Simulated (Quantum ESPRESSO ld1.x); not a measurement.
Bk52+, 45 electrons, occupied as [Kr] 4d9. Method: Dirac Kohn-Sham, relativistic LDA (MacDonald-Vosko exchange, VWN5 correlation), spin-unpolarised, spherical densities, point nucleus; open shells fill j = l - 1/2 first; computed with ld1.x of Quantum ESPRESSO 7.5.

Normalised radial functions P(r) = r R(r) (large component), r in bohr:

r	3p3/2	3d5/2
0.0005174	0.0042	0.0000
0.0006577	0.0066	0.0000
0.0008361	0.0102	0.0000
0.001063	0.0158	0.0001
0.001341	0.0241	0.0002
0.001704	0.0371	0.0003
0.002166	0.0569	0.0007
0.002754	0.0866	0.0013
0.003501	0.1307	0.0026
0.004451	0.1954	0.0051
0.005613	0.2846	0.0096
0.007135	0.4133	0.0185
0.009071	0.5873	0.0351
0.01153	0.8116	0.0655
0.01466	1.0812	0.1199
0.01864	1.3711	0.2139
0.0235	1.6183	0.3635
0.02988	1.7469	0.6055
0.03798	1.6184	0.9606
0.04828	1.1074	1.4349
0.06138	0.1702	1.9888
0.07803	-1.0569	2.5126
0.09919	-2.2161	2.8314
0.1251	-2.8399	2.7808
0.159	-2.7005	2.3020
0.2022	-1.9140	1.5380
0.257	-0.9825	0.7871
0.3267	-0.3453	0.2889
0.4153	-0.0766	0.0699
0.5238	-0.0104	0.0108
0.6658	-0.0007	0.0008
0.8464	0.0000	0.0000

3p3/2: eigenvalue -7433.5 eV, 1 radial node at r = 0.0636 bohr, <r> = 0.145 bohr, 90 % of the charge inside 0.217 bohr. 3d5/2: eigenvalue -6626.7 eV, 0 radial nodes, <r> = 0.130 bohr, 90 % of the charge inside 0.200 bohr.

Timing: the calculation behind this took 1.1 s of wall time on one thread (processor not recorded).
